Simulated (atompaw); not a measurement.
## Pseudopotential generation for Bi: PAW (atompaw), LDA (PW92), scalar-relativistic.

Input for atompaw 4.2.0.5:

```
Bi 83
LDA-PW scalarrelativistic loggrid 2001 logderivrange -14 5 476
6 6 5 4 0 0
6 0 1
6 1 4
0 0 0
c
c
c
c
v
v
c
c
c
v
v
c
c
v
c
2
1.45 1.10 0.95 0.95
n
n
y
-1.6
n
custom polynom2 7 10 vanderbiltortho sinc
3 -0.5 ultrasoft
1.25
1.45
1.45
1.45
1.45
1.30
PWSCFOUT
UPFDX 0.0125d0 UPFXMIN -7.d0 UPFZMESH 83.d0
END
```

Command:

```bash
atompaw < Bi.input > Bi.log
```

Output (summary file):

```
[... start of the log left out ...]
   Valence                  :    -1149.97073404398316

 PAW parameters:
       lmax =            2
         rc =    1.4511889782729523
        irc =         1419
   rc_shape =    1.1016312646139261
    rc_vloc =   0.95323338608586328
    rc_core =   0.95323338608586328
   Vloc: Non norm-conserving form with l= 3;e=  -5.0000E-01
   Projector type: improved polynomial pseudization + Vanderbilt ortho.
   Sinc^2 compensation charge shape zeroed at   1.1016E+00

 Number of basis functions     6
 No.   n  nodes  l      Energy         Cp coeff         Occ
  1    5    4    0   -0.1174284E+02  0.1352160E+00  0.2000000E+01
  2    6    5    0   -0.1160927E+01  0.2752809E+01  0.1000000E+01
  3    5    3    1   -0.7179701E+01  0.2774894E+00  0.6000000E+01
  4    6    4    1   -0.3986451E+00  0.1572573E+02  0.4000000E+01
  5    5    2    2   -0.2116753E+01 -0.1446641E+02  0.1000000E+02
  6  999    3    2   -0.1600000E+01 -0.5557781E+01  0.0000000E+00

 Eigenvalues of overlap operator (in the basis of projectors):
    1       -2.09429074E+03
    2        7.30228076E-01
    3        1.75132227E+00
    4        1.58319827E+01
    5        7.19907626E+01
    6        4.66474706E+03

The overlap operator has at least one negative eigenvalue!
It might be not positive definite...
Program is stopping.
This probably means that your projectors are too similar
or that your PAW basis is incomplete.
Advice: try to change your input parameters (f.i. : reference energies).
```

The run stopped because the overlap operator built from these waves and projectors is not positive definite.

The run took about 15 s on one core of a shared server CPU.
